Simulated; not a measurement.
A set of 12 reactions (substitution), with CCSD(T)/CBS values in kJ/mol:

```json
{"reaction": "`CC[SiH2][SiH3]` + `C[N](C)[Hf]([OH])([Cl])[N](C)C` → `CC[O][Hf]([Cl])([N](C)C)[N](C)C` + `[SiH3][SiH3]`", "ΔE": "60.7"}
{"reaction": "`CC#CBO` + `[F][Al]([F])[SeH]` → `C[Se][Al]([F])[F]` + `C#CBO`", "ΔE": "32.6"}
{"reaction": "`[CH3][GaH][F]` + `[OH][Al]([OH])[O][SiH3]` → `C[O][Al]([OH])[O][SiH3]` + `[F][GaH2]`", "ΔE": "107.8"}
{"reaction": "`C=C(O)OC` + `N=S=O` → `CN=S=O` + `C=C(O)O`", "ΔE": "-24.1"}
{"reaction": "`C[CH2][Mg][CH3]` + `NC([SiH3])S` → `CNC([SiH3])S` + `[CH3][Mg][CH3]`", "ΔE": "3.1"}
{"reaction": "`N#[C][Ge]([Cl])([Cl])[Cl]` + `OCF` → `N#COCF` + `[Cl][GeH]([Cl])[Cl]`", "ΔE": "98.2"}
{"reaction": "`N=C(O)[SiH2][SiH3]` + NH₃ → `N=C(N)O` + `[SiH3][SiH3]`", "ΔE": "13.8"}
{"reaction": "`C=C(F)C(F)F` + HCl → `FC(F)Cl` + `C=CF`", "ΔE": "32.4"}
{"reaction": "`C=C(F)/C=C/F` + `O[SiH3]` → `C=C(F)O[SiH3]` + `C=CF`", "ΔE": "38.4"}
{"reaction": "`N=C(F)C=O` + `CC(C)(C)O` → `CC(C)(C)OC=O` + `N=CF`", "ΔE": "-47.6"}
{"reaction": "`C[CH]1[S][GaH]1` + `OCCO` → `COCCO` + `[CH2]1[S][GaH]1`", "ΔE": "43.8"}
{"reaction": "`[CH3][In]([NH2])[NH2]` + `[OH][Mo]([F])(=[S])([Cl])[Cl]` → `C[O][Mo]([F])(=[S])([Cl])[Cl]` + `[NH2][InH][NH2]`", "ΔE": "48.5"}
```

Isolated molecules relaxed with PBE0-D4/def2-TZVP; ΔE leaves out vibrations. CCSD(T)/CBS adds triple-zeta CCSD(T) − MP2 to the extrapolated MP2 energy (def2 sets, frozen cores). This one scheme is used for every species. Functionals use def2-TZVPP. B3LYP here is the variant with VWN-RPA as its local correlation; programs differ in this. Elements past krypton have def2 core potentials. For Ga, Ge, Hf, In, Mg, Mo, Se outer-core shells are correlated without core-valence functions, which leaves a few kJ/mol of doubt a bond. Scalar relativity is left out up to krypton. One conformer a species, not always the lowest.

**Question.** Give the mean, mean absolute and largest difference (level minus CCSD(T)/CBS, kJ/mol) for: PBE0-D4, B3LYP-D4, ωB97M-V, B2PLYP, PBE, B3LYP, HF/def2-TZVPP, MP2/def2-TZVPP, SCS-MP2/def2-TZVPP, CCSD/def2-TZVPP, HF/def2-QZVPP, MP2/def2-QZVPP, SCS-MP2/def2-QZVPP, CCSD/CBS(def2). (Estimate.)

**Answer.** Computed: 
```csv
level,mean,mean absolute,largest
PBE0-D4,-4.6,6.1,-18.2
B3LYP-D4,-6.2,7.0,-15.0
ωB97M-V,-3.9,4.8,-8.9
B2PLYP,-4.3,5.1,-9.3
PBE,-5.2,7.0,-25.1
B3LYP,-6.2,7.9,-19.8
HF/def2-TZVPP,-9.3,11.6,-28.3
MP2/def2-TZVPP,0.6,2.3,8.5
SCS-MP2/def2-TZVPP,-1.7,2.8,-6.5
CCSD/def2-TZVPP,-2.0,3.7,-7.7
HF/def2-QZVPP,-9.5,11.9,-27.7
MP2/def2-QZVPP,1.6,3.1,6.7
SCS-MP2/def2-QZVPP,-0.6,1.6,4.4
CCSD/CBS(def2),-0.1,1.6,-3.8
```

The largest T1 diagnostic in the set is 0.024, for `C[O][Mo]([F])(=[S])([Cl])[Cl]` (customary mark 0.02).

CCSD(T)/CBS is a level of theory with its own doubt, and the functionals carry their triple-zeta basis error, so these figures describe this set and don't rank the functionals.

Wall times of runs on species here (2 to 28 atoms): PBE0-D4/def2-TZVPP single point (46 runs), 0.2 to 8 s each on 2 to 11 threads, plus one NVIDIA H100 GPU for 5 of the runs; B97M-V/def2-TZVPP single point (37 runs), 0.7 to 20 s each on 2 to 11 threads, plus one NVIDIA H100 GPU for 5 of the runs; wB97M-V/def2-TZVPP single point (46 runs), 0.8 to 24 s each on 2 to 11 threads, plus one NVIDIA H100 GPU for 5 of the runs; PBE0-D4/def2-TZVP relaxation (46 runs), 0.65 s to 2.3 min each on 2 to 11 threads, plus one NVIDIA H100 GPU for 7 of the runs; CCSD(T)/def2-QZVPP single point (9 runs), 0.95 s to 5.7 min each on 2 threads, plus one NVIDIA H100 GPU for 6 of the runs; PBE0-D4/def2-TZVP vibrational analysis (33 runs), 1.5 s to 4.5 min each on 2 to 8 threads, plus one NVIDIA H100 GPU for 2 of the runs. They ran on various AMD EPYC, Arm Neoverse and Intel Xeon processors (where recorded). Some hosts and some GPUs were shared, and the program was a development build.
